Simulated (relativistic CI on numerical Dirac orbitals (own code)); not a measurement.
Calculated at this level of theory: Dirac-Coulomb-Breit CI, orbitals from a KLI potential per configuration, a model potential for QED, unscaled Slater integrals (own radial code, finite nucleus).

Configuration list (outside the closed core [Ar] 3d10): 4s²4p⁶4d, 4s²4p⁶4f, 4s²4p⁵4d², 4s²4p⁵4d4f, 4s4p⁶4d², 4s4p⁶4d4f, 4s²4p⁶5s, 4s²4p⁶5p, 4s²4p⁶5d, 4s²4p⁵4d5s, 4s²4p⁶5f, 4p⁶4d²4f, 4s²4p⁶5g, 4s4p⁶4f5s, 4s²4p⁵4d5p, 4s²4p⁵4d5d, 4s4p⁶4d5s, 4p⁶4d³, 4p⁵4d⁴, 4p⁵4d³4f, 4p⁶4d4f², 4p⁶4f³, 4p⁵4d²4f², 4p⁵4d4f³, 4p⁶4f²5s, 4s4p⁶4f², 4s4p⁵4f³, 4s4p⁶4f5p, 4s4p⁵4f²5p, 4p⁶4f²5p. Double excitations out of closed p, d and f shells are left out; levels of such configurations are missing from the list, as are those of other unlisted configurations, and high levels can miss mixing partners. These lack a partner that the ground configuration has and come out too high: 4s²4p⁵4d5s, 4s²4p⁵4d5p, 4s²4p⁵4d5d, 4s²4p⁶5d, 4s²4p⁶5f.

At this charge energies of transitions that change n are usually good to better than 1 %, and those within a shell (Δn = 0) to a few per cent.

Outline of the computed level scheme of Sg LXX. Lowest level of each configuration: 4s²4p⁶4d ²D3/2 at 0.000 eV; 4s²4p⁵4d² ⁴D°3/2 at 275.875 eV; 4s²4p⁶4f ²F°5/2 at 479.854 eV; 4s²4p⁵4d4f ⁴G5/2 at 714.039 eV.

Some strong electric-dipole decays among the lowest 45 levels: 4s²4p⁶4f ²F°5/2 → 4s²4p⁶4d ²D3/2 (6.6e+12 s⁻¹); 4s²4p⁵4d² ²D°5/2 → 4s²4p⁶4d ²D5/2 (5.7e+12 s⁻¹); 4s²4p⁵4d² ²P°1/2 → 4s²4p⁶4d ²D3/2 (4.8e+12 s⁻¹); 4s²4p⁵4d² ²P°3/2 → 4s²4p⁶4d ²D5/2 (4.2e+12 s⁻¹); 4s²4p⁵4d² ²D°3/2 → 4s²4p⁶4d ²D3/2 (4.1e+12 s⁻¹); 4s²4p⁵4d4f ²H9/2 → 4s²4p⁵4d² ²G°7/2 (2.9e+12 s⁻¹); 4s²4p⁵4d² ²F°7/2 → 4s²4p⁶4d ²D5/2 (2.7e+12 s⁻¹); 4s²4p⁵4d4f ⁴G7/2 → 4s²4p⁵4d² ⁴F°5/2 (2.3e+12 s⁻¹).

LS names give the leading component of a level, which can be under half, so a name can repeat, a term be missing and a line seem to break the LS rules.

Run time: the run behind this took 15 s (wall time) on one thread of Intel Xeon 6975P-C (Granite Rapids). The host was shared, so the time is rough.
